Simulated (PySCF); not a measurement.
Cost against size for one kind of job: GIAO PBE0/pcSseg-1 NMR shielding, non-relativistic, gas phase in PySCF 2.14.0, density-fitted response routines; work: shieldings, ring-centre shieldings, charges and field gradients. Hardware: one thread, Arm Neoverse N1 (aarch64) (shared host). Times come from a shared host and carry two figures at best. Peak memory is the resident size of the whole Python process, interpreter and libraries included.

| species (SMILES) | atoms | electrons | basis functions | SCF cycles | wall time | peak memory |
| --- | --- | --- | --- | --- | --- | --- |
| FC(F)[SiH]1C[SiH2]C1 | 15 | 72 | 173 | 12 | ? | ? |
| CC(=O)O[Si@H]1C[C@@H](C#N)C1 | 19 | 82 | 222 | 16 | 88 s | 1.1 GiB |
| CC(=O)O[SiH2]n1cccc1 | 19 | 82 | 222 | 14 | ? | ? |
| C=[CH][Ge@H]([CH3])[C]1=C[SiH2]C1 | 20 | 94 | 227 | 12 | ? | ? |
| CSC[P@@H+](C)c1ccco1 | 22 | 92 | 244 | 14 | 93 s | 1.1 GiB |

Q: Estimate the withheld figures.

A: `FC(F)[SiH]1C[SiH2]C1`: 40 s, 0.82 GiB; `CC(=O)O[SiH2]n1cccc1`: 75 s, 1.1 GiB; `C=[CH][Ge@H]([CH3])[C]1=C[SiH2]C1`: 95 s, 0.97 GiB.
